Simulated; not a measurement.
## Energy profile

The step: CH₆Si ([CH3][SiH3]) + SiH₃Cl ([SiH3][Cl]) → CH₆Si ([CH3][SiH3]) + SiH₃Cl ([SiH3][Cl]); bonds formed: Si1–Cl7, C2–Si6; bonds broken: Si1–C2, Si6–Cl7 (atoms numbered as in the saddle structure below).

```
13
angstrom
Si -0.4450 1.1978 0.7770
C -0.3679 0.1263 -0.9827
H -0.3679 0.5711 2.1092
H -1.9209 1.3156 0.5305
H 0.0352 2.5857 0.6190
Si 0.5498 -1.3889 0.0721
Cl 1.9816 0.5908 0.6286
H 0.4423 -1.5357 1.5350
H -0.5369 -2.2828 -0.4502
H 1.7601 -1.8995 -0.6033
H -1.3608 -0.1669 -1.3080
H -0.1678 1.1791 -1.2630
H 0.3983 -0.2927 -1.6641
```

Electronic energies by CCSD(T) at an estimated basis limit (MP2 extrapolated from triple and quadruple zeta, plus CCSD(T) − MP2 in triple zeta), on PBE0-D4/def2-TZVP structures; CH9ClSi2, closed shell; no counterpoise correction. Basis: def2-TZVPP and def2-QZVPP; cores frozen in the correlated methods. Extrapolation: Hartree–Fock as exp(−7.88 √X), correlation as X^−2.97.

**Question.** Give the profile in kcal/mol, counted from the separated reactants. (Judge from chemistry; the value comes from the calculation.)

**Answer.** Computed:
```tsv
point	kcal/mol
separated: CH6Si (linked as [CH3][SiH3]; Si1, C2, H3, H4, H5, H11, H12, H13; singlet) + SiH3Cl (linked as [SiH3][Cl]; Si6, Cl7, H8, H9, H10; singlet)	0.00
start structure	-2.16
saddle	61.01
end structure	-2.16
separated: SiH3Cl (linked as [SiH3][Cl]; Si1, H3, H4, H5, Cl7; singlet) + CH6Si (linked as [CH3][SiH3]; C2, Si6, H8, H9, H10, H11, H12, H13; singlet)	0.00
```

T1 diagnostic: at most 0.011.

Ligand swaps between two centres remove the fluorinated layer in thermal atomic layer etching, and scramble precursors in the gas phase.

For scale, one of the runs: CCSD(T)/def2-TZVPP, 283 basis functions, launched by `dft run in.yaml --threads 8 --pin off --events-out ev --progress --plain --max-ram 19148MiB`. The run took 78 s on 8 CPU threads of an Arm Neoverse V2 (shared host), with 7.6 GiB of host memory at its peak.
